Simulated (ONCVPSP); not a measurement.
**Pseudopotential generation for radium: ONCV, PBE, scalar-relativistic.**

Ra, optimised norm-conserving Vanderbilt (ONCV), made with ONCVPSP 4.0.1 (PBE, scalar-relativistic). Core [Rn], reference 7s1 7p1. Waves: 7s: rc 4.00 bohr, ncon 4, nbas 9, qcut 1.6 1/bohr, 2 projectors, debl 1.9 Ha; 7p: rc 3.95 bohr, ncon 5, nbas 10, qcut 2.1 1/bohr, 2 projectors, debl 2.5 Ha; d scattering state at 0.02 Ha: rc 3.55 bohr, ncon 4, nbas 7, qcut 3 1/bohr, 2 projectors, debl 1.9 Ha. Local part: polynomial inside 3.35 bohr (lpopt 3, dvloc0 -1 Ha). Core correction: Teter function, fcfact 2, rcfact 1.25.

All-electron outer shells of the reference configuration (PBE, scalar-relativistic, ld1.x):

```
shell  level (eV)  outermost node (bohr)  outermost maximum (bohr)
   6p      -17.92                   0.98                      1.84
   7s       -4.02                   1.99                      4.00
   7p       -1.61                   2.54                      5.67
```

Question: Is a potential produced?

Answer: No. ONCVPSP 4.0.1 stopped with "ERROR pspot: first pseudo wave function has node, program will stop": the optimised pseudo-wave of the first projector has a node, so the radial equation cannot be inverted for a potential. It happened in the p channel.

Timing: the ONCVPSP run behind this lasted 1.6 s of wall time on one thread (processor not recorded).
